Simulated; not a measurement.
**One elementary step**

Start structure (ZrH₃OF₃, singlet), relaxed at PBE0-D4/def2-TZVP:

Zr1  (-0.734, -0.441, 0.171)
O2  (0.433, 0.298, 1.476)
F3  (0.161, -1.765, -0.868)
F4  (-2.179, -1.293, 1.064)
F5  (-1.468, 0.927, -0.935)
H6  (1.583, 0.487, -1.511)
H7  (1.190, 1.123, -1.534)
H8  (1.013, 0.663, 2.137)
(Å)

The step: ZrHOF₃ ([OH][Zr]([F])([F])[F]) + H₂ → ZrHF₃ ([F][ZrH]([F])[F]) + H₂O (still joined by a long Zr–O bond); bonds formed: Zr1–H7, O2–H6; bonds broken: H6–H7; bonds weakened to dative contacts: Zr1–O2. Basis: def2-TZVPP and def2-QZVPP; cores frozen in the correlated methods. Core potentials replace the inner electrons of the atoms past krypton. Extrapolation: Hartree–Fock as exp(−7.88 √X), correlation as X^−2.97. Energies below are by CCSD(T) at an estimated basis limit (MP2 extrapolated from triple and quadruple zeta, plus CCSD(T) − MP2 in triple zeta).

Question: What are the electronic barrier and the energy of the step, from the start structure to the end structure? (An estimate is asked for; the value comes from the calculation.)

Answer: The calculation gives: Barrier 144.8 kJ/mol; step energy 93.1 kJ/mol (uphill); reverse barrier, their difference, 51.7 kJ/mol. Barrier and step energy count from the start structure, the reverse barrier from the end structure.

The saddle point: One imaginary mode of 1075i cm⁻¹.
```csv
pair,start (Å),saddle (Å),end (Å)
Zr1–H7,3.01,2.04,1.87
O2–H6,3.21,1.20,0.96
Zr1–O2,1.90,2.15,2.37
H6–H7,0.75,1.06,2.46
```

Zero-point energy (harmonic, PBE0-D4): ZPE is 80.3 kJ/mol at the start and 86.9 kJ/mol at the saddle, so the barrier goes from 144.8 to 151.5 kJ/mol.

T1 diagnostic: at most 0.018.

Labels in which every atom is bracketed show which atoms are joined, not bond orders.

For scale, one of the runs: CCSD(T)/def2-TZVPP, 222 basis functions, launched by `dft run in.yaml --threads 8 --pin off --events-out ev --progress --plain --max-ram 19148MiB`. Hardware: 8 CPU threads of an AMD EPYC 9R45, shared host. Wall time 35 s; peak host memory 4.5 GiB.
